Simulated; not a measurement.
Consider the redistribution: `[CH3][AlH][SiH](F)[SiH3]` + `C[SiH2][S][GaH2]` → `[CH3][AlH][S][GaH2]` + `C[SiH2][SiH](F)[SiH3]`.

Gas-phase electronic energies from the program, PBE0-D4/def2-TZVP geometries. CBS: MP2 limit from def2 TZ/QZ plus the TZ coupled-cluster correction, frozen cores. Functionals use def2-TZVPP. For Ga outer-core shells are correlated without core-valence functions, which leaves a few kJ/mol of doubt a bond. Scalar relativity is left out up to krypton. Each species was taken in one conformer, which may not be the lowest.

`[CH3][AlH][SiH](F)[SiH3]`:

```xyz
13

C     1.440    0.427   -2.397
Al    1.158    0.733   -0.492
Si    0.028   -0.924    0.945
F    -0.263   -2.295    0.129
Si   -2.001   -0.128    1.823
H     0.789    1.092   -2.977
H     1.224   -0.599   -2.704
H     2.467    0.668   -2.688
H     1.603    2.102    0.189
H     0.870   -1.301    2.123
H    -2.918    0.300    0.730
H    -1.695    1.064    2.662
H    -2.701   -1.141    2.658
```

`C[SiH2][S][GaH2]`:

```xyz
11

C    -1.149   -0.071   -1.212
Si   -0.989    0.115    0.637
S     0.522   -1.174    1.447
Ga    2.315   -0.147    0.696
H    -1.348   -1.111   -1.478
H    -1.971    0.546   -1.586
H    -0.231    0.244   -1.714
H    -0.688    1.529    0.984
H    -2.253   -0.281    1.311
H     3.681   -0.792    1.083
H     2.113    1.142   -0.167
```

`[CH3][AlH][S][GaH2]`:

Z-matrix (Å, degrees):
```
C
Al 1 1.945
H 1 1.095 2 110.7
H 1 1.092 2 112.7 3 -121.2
H 1 1.095 2 110.6 3 117.7
S 2 2.189 1 118.2 3 121.7
H 2 1.585 1 122.9 3 -58.4
Ga 6 2.206 2 101.5 1 -179.8
H 8 1.562 6 114.8 2 -180.0
H 8 1.562 6 119.4 2 -0.1
```

`C[SiH2][SiH](F)[SiH3]`:

Z-matrix (Å, degrees):
```
C
Si 1 1.875
H 1 1.092 2 110.8
H 1 1.092 2 110.5 3 -119.8
H 1 1.092 2 110.7 3 120.2
Si 2 2.346 1 112.2 3 60.2
H 2 1.492 1 110.9 3 -58.7
H 2 1.490 1 110.6 3 -178.0
Si 6 2.345 2 112.6 1 175.9
F 6 1.617 2 109.3 1 54.3
H 6 1.492 2 109.8 1 -62.5
H 9 1.487 6 110.6 2 -58.5
H 9 1.488 6 111.6 2 180.0
H 9 1.489 6 108.0 2 60.3
```

```
        level  ΔE (kJ/mol)
       PBE-D4        -53.3
      ωB97M-V        -57.3
HF/def2-TZVPP        -60.1
MP2/CBS(def2)        -57.7
```

**Question.** What does CCSD(T)/CBS give? (Estimate.)

**Answer.** The calculation gave: -57.0 kJ/mol. The listed levels differ from it by 3.7, -0.3, -3.1, -0.7 kJ/mol.

Largest T1 diagnostic among the species: 0.013.

CCSD(T)/CBS has its own doubt, a few kJ/mol and more with outer-core shells, so smaller differences from it don't rank the levels.

Wall times of runs on species here (10 to 14 atoms): PBE-D4/def2-TZVPP single point (4 runs), 1.6 to 4 s each on 2 to 4 threads, plus one NVIDIA H100 GPU for one of the runs; wB97M-V/def2-TZVPP single point (4 runs), 3.2 to 19 s each on 2 to 4 threads, plus one NVIDIA H100 GPU for one of the runs; PBE0-D4/def2-TZVP relaxation (4 runs), 8.5 to 98 s each on 2 to 4 threads, plus one NVIDIA H100 GPU for 2 of the runs; PBE0-D4/def2-TZVP vibrational analysis (3 runs), 46 s to 3 min each on 2 to 4 threads, plus one NVIDIA H100 GPU for one of the runs. They ran on various AMD EPYC and Arm Neoverse processors. The hosts and some GPUs were shared with other jobs. The program was a development build.
